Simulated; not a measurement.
## Ligand exchange: C2HF + C2H6OSn → C2H2O + C2H5FSn

Gas-phase species: C2HF (fluoroacetylene) `C#CF`, singlet; C2H6OSn `C[CH2][Sn][OH]`, singlet; C2H2O (ethynol) `C#CO`, singlet; C2H5FSn `C[CH2][Sn][F]`, singlet. The partners trade F for OH: C–F and Sn–OH bonds give way to C–OH and Sn–F.

Shapes, held fixed at every level: PBE0-D4/def2-TZVP. Flexible molecules stand in one conformer, not always the lowest. Programs: an electronic-structure code. The zero-point and thermal change to 298 K, harmonic and unscaled (PBE0-D4/def2-TZVP), is -0.1 kJ/mol.

Question: Estimate ΔH(298 K) of this reaction.

Answer: The highest level, CCSD(T)/def2-TZVPP, gives ΔH(298 K) = -73.5 kJ/mol; the levels span -97.8 to -73.5. The column of differences is taken from that level and isn't an error. No measured value is set beside it here. For atoms past krypton def2 sets carry core potentials with scalar relativity. Outer-core shells of Sn are correlated, in sets that cover them unevenly.

| level | kind | ΔH(298 K) (kJ/mol) | less CCSD(T)/def2-TZVPP |
| --- | --- | --- | --- |
| HF/def2-SVP | Hartree–Fock | -97.8 | -24.3 |
| HF/def2-TZVPP | Hartree–Fock | -91.8 | -18.3 |
| SPW92/def2-TZVPP | LDA | -74.5 | -1.0 |
| wB97M-V/def2-TZVPP | range-separated hybrid | -80.3 | -6.8 |
| wB97X-V/def2-TZVPP | range-separated hybrid | -82.3 | -8.8 |
| MP2/def2-SVP | perturbation theory | -79.6 | -6.1 |
| CCSD(T)/def2-SVP | coupled cluster or CI | -78.0 | -4.5 |
| CCSD(T)/def2-TZVPP | coupled cluster or CI | -73.5 | 0.0 |

Run times: 24 timed runs behind this (inputs of 4 to 10 atoms) took 0.25 s to 1.9 min of wall time each (median 6.3 s), on 2 to 4 threads of various AMD EPYC and Arm Neoverse processors, plus one NVIDIA H100 GPU for 2 of the runs. The hosts and some GPUs were shared with other jobs. The program was a development build.
